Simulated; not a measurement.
Minus the highest occupied eigenvalue as an estimate of the ionisation energy, Cm20+ to Cm39+. The LB94 potential has the -1/r tail that LDA and GGA lack but no energy functional. Calculated with a radial shooting solver on a logarithmic mesh with Libxc functionals: non-relativistic Kohn-Sham, LB94 model potential, spin-polarised, spherical densities, point nucleus; open shells are filled with parallel spins first (spin-orbit coupling, left out, can overturn this in heavy ions); relativity is left out, which matters for an element this heavy.

species           configuration     HOMO  -e(HOMO) (eV)  <r> (bohr)  IE, NIST (eV)    kind
Cm20+             [Xe] 4f14 5d8  5d down         528.40       0.742            518  theory
Cm21+             [Xe] 4f14 5d7  5d down         558.75       0.735            550  theory
Cm22+             [Xe] 4f14 5d6  5d down         589.57       0.728            580  theory
Cm23+             [Xe] 4f14 5d5    5d up         623.77       0.723            611  theory
Cm24+             [Xe] 4f14 5d4    5d up         655.35       0.717            657  theory
Cm25+             [Xe] 4f14 5d3    5d up         687.35       0.710            689  theory
Cm26+             [Xe] 4f14 5d2    5d up         719.77       0.703            723  theory
Cm27+             [Xe] 4f14 5d1    5d up         752.64       0.697            755  theory
Cm28+                 [Xe] 4f14       5p         894.09       0.664            910  theory
Cm29+    [Kr] 4d10 4f14 5s2 5p5  5p down         928.97       0.659            950  theory
Cm30+    [Kr] 4d10 4f14 5s2 5p4  5p down         964.33       0.653            990  theory
Cm31+    [Kr] 4d10 4f14 5s2 5p3    5p up         1001.8       0.651           1030  theory
Cm32+    [Kr] 4d10 4f14 5s2 5p2    5p up         1037.6       0.646           1140  theory
Cm33+    [Kr] 4d10 4f14 5s2 5p1    5p up         1073.9       0.641           1180  theory
Cm34+        [Kr] 4d10 4f14 5s2       5s         1172.7       0.626           1300  theory
Cm35+        [Kr] 4d10 4f14 5s1    5s up         1210.8       0.623           1340  theory
Cm36+            [Kr] 4d10 4f14       4f         1608.9       0.311           1480  theory
Cm37+            [Kr] 4d10 4f13  4f down         1677.9       0.308           1560  theory
Cm38+            [Kr] 4d10 4f12  4f down         1747.9       0.305           1650  theory
Cm39+            [Kr] 4d10 4f11  4f down         1818.8       0.302           1730  theory

Reference values: NIST Atomic Spectra Database (exp. = measured, semi-emp. = semi-empirical, theory = theoretical value adopted there). Relativity is left out here, which matters for elements this heavy. Open shells are spherical and high-spin; term and fine-structure splittings are not resolved. For the highly charged ions the gap to NIST does not measure LB94 alone. Relativity, which these runs lack, binds the s electron of Cm35+ more strongly by about 26 eV (Dirac minus Schroedinger energy of a one-electron ion with the same level; inner penetration adds to it), while NIST minus -e(HOMO) is 129.23 eV. Steps in the NIST column where removal passes from j = l + 1/2 to j = l - 1/2 have no counterpart in these runs.

Timing: 20 timed runs behind this took 0.21 to 0.29 s of wall time each (median 0.27 s), on one thread (processor not recorded).
